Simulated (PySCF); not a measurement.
Computed spectra and the visible range. Vertical TDDFT excitations of isolated species (PySCF; the level stands beside each; core orbitals frozen in the response), one conformer each, no solvent. Atoms past krypton carry core potentials; spin–orbit coupling is left out.

1. `N#Cc1cc(F)pcn1`
2. `c1cnn(C2CC2)n1`
3. `Cc1cnnc(C)n1`
4. `FC(F)C[C@H]1C[SiH2]1`
5. `CC[N]=[W]([Cl])([Cl])([Cl])[Cl]`
6. `c1(cc(C)ccc1)C(Cl)=O`

For which of them does the calculation put a singlet between 380 and 750 nm?

3 and 5.

1. (B3LYP/def2-SVPD on a GFN2-xTB geometry) 358 nm (f 0.002); 281 nm (f 0.001); 265 nm (f 0.309); 264 nm (f 0.001); 240 nm (f 0.010). No computed singlet lies in the visible range (380 to 750 nm); the lowest, at 358 nm, stands 0.20 eV above its violet end (3.26 eV); a Tamm–Dancoff triplet lies at 430 nm, without intensity as long as spin–orbit coupling is left out.
2. (CAM-B3LYP/def2-SVPD on a GFN2-xTB geometry) 197 nm (f 0.284); 190 nm (f 0.000); 168 nm (f 0.010); 167 nm (f 0.012); 166 nm (f 0.014).
3. (wB97X-D/def2-SVPD on a GFN2-xTB geometry) 384 nm (f 0.004); 305 nm (f 0.000); 220 nm (f 0.109); 218 nm (f 0.002); 207 nm (f 0.000). S1 lies in the visible range (380 to 750 nm), at 384 nm, f = 0.0043; light of that wavelength is violet, and its complementary colour is yellow-green; a Tamm–Dancoff triplet lies at 482 nm, without intensity as long as spin–orbit coupling is left out.
4. (CAM-B3LYP/def2-SVPD on a PBE0-D3(BJ)/def2-SVP geometry) 194 nm (f 0.049); 192 nm (f 0.148); 180 nm (f 0.016); 176 nm (f 0.036); 168 nm (f 0.001).
5. (CAM-B3LYP/def2-SVPD on a PBE0-D3(BJ)/def2-SVP geometry) 409 nm (f 0.003); 402 nm (f 0.003); 383 nm (f 0.000); 346 nm (f 0.000); 326 nm (f 0.059). 3 computed singlets (S1 to S3) lie in the visible range (380 to 750 nm), the largest f among them at 402 nm, f = 0.0033; light of that wavelength is violet, and its complementary colour is yellow-green; a Tamm–Dancoff triplet lies at 476 nm, without intensity as long as spin–orbit coupling is left out.
6. (CAM-B3LYP/def2-SVPD on a PBE0-D3(BJ)/def2-SVP geometry) 264 nm (f 0.000); 262 nm (f 0.031); 235 nm (f 0.254); 202 nm (f 0.000); 193 nm (f 0.114).

Wall times: TDDFT B3LYP/def2-SVPD (11 atoms), 51 s; TDDFT wB97X-D/def2-SVPD (15 atoms), 98 s; TDDFT CAM-B3LYP/def2-SVPD (4 runs, 13 to 17 atoms), 50 s to 9.4 min each. They ran on one thread of various AMD EPYC, Arm Neoverse and Intel Xeon processors (where recorded). Each time covers all that its run computed. Some hosts were shared, so the times are rough.
